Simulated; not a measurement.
**Ligand exchange: SiH(CH3)(OH)(SiH3) + CHF3O → Si(CH3)(OH)2(SiH3) + CHF3**

Species: SiH(CH3)(OH)(SiH3), singlet; CHF3O `OC(F)(F)F`, singlet; Si(CH3)(OH)2(SiH3), singlet; CHF3 (trifluoromethane) `FC(F)F`, singlet. The partners trade H for OH: Si–H and C–OH bonds give way to Si–OH and C–H.

Shapes, held fixed at every level: PBE0-D4/def2-TZVP. Flexible molecules stand in one conformer, not always the lowest. Programs: an electronic-structure code. Electronic energies: no zero-point or thermal term.

Q: Estimate ΔE of this reaction.

A: The highest level, CCSD(T)/CBS estimate, gives ΔE = -135.9 kJ/mol; the levels span -137.8 to -122.5. The column of differences is taken from that level and isn't an error. No measured value is set beside it here. The CBS estimate extrapolates MP2 from def2-TZVPP and def2-QZVPP and adds CCSD(T) − MP2 in the triple-zeta set, cores frozen.

```csv
level,kind,ΔE (kJ/mol),less CCSD(T)/CBS estimate
HF/def2-TZVPP,Hartree–Fock,-126.0,+9.9
PBE-D4/def2-TZVPP,GGA,-123.6,+12.3
PBE0-D4/def2-TZVPP,global hybrid,-122.5,+13.4
wB97M-V/def2-TZVPP,range-separated hybrid,-127.3,+8.6
MP2/def2-TZVPP,perturbation theory,-137.8,-1.9
CCSD(T)/def2-TZVPP,coupled cluster or CI,-130.8,+5.1
CCSD/def2-TZVPP,coupled cluster or CI,-131.1,+4.8
CCSD(T)/CBS estimate,coupled cluster or CI,-135.9,0.0
```

Run times: 19 of the runs behind this (inputs of 5 to 13 atoms) took 0.65 s to 2.4 min of wall time each (median 4.3 s), on 2 to 4 threads of AMD EPYC 7R13 or Arm Neoverse V2 (where recorded), plus one NVIDIA H100 GPU for 4 of the runs. Some hosts and some GPUs were shared, and the program was a development build.
